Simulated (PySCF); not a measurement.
H6NSi2, charge -1, singlet, at a GFN2-xTB geometry (a state made from the parent by changing its charge) (in this run its highest filled SCF level lies above zero, so its values depend strongly on the basis, on diffuse functions most of all). Base run: SVWN5/cc-pVDZ run with PySCF.

Geometry (Å):
```xyz
9

Si     1.5387    -0.1701     0.1413
N     -0.0053    -0.2112    -0.4826
Si    -1.5372     0.2316    -0.0007
H      2.4624    -0.7976    -0.8477
H      2.1546     1.1709     0.4249
H      1.8155    -0.9026     1.4237
H     -2.1368    -0.4650     1.1880
H     -2.4840    -0.0616    -1.1154
H     -1.7961     1.6728     0.3363
```
Charge -1, spin multiplicity 1.
All else is at PySCF's defaults.
Base energy -634.54645 Eh.

The base run was repeated with changes; each row names its change, and settings that it needs were set with it.

```csv
change,ΔE vs base (µEh),grid points,electrons on the grid
base,0.0,111112,42.00000
grids.prune = dft.gen_grid.treutler_prune,-0.1,98624,42.00000
grids.becke_scheme = stratmann,-0.4,111112,42.00000
grids.prune = off,-0.1,182696,42.00000
grids.level = 7,-0.1,559808,42.00000
grids.level = 4,-0.2,179960,42.00000
"grids.atom_grid = (30, 110)",1571,22200,41.99983
grids.level = 0,9061,8032,41.99514
grids.level = 5,-0.2,270464,42.00000
"grids.atom_grid = (50, 194)",-61.2,59272,42.00009
small_rho_cutoff = 0,0.0,111112,42.00000
```
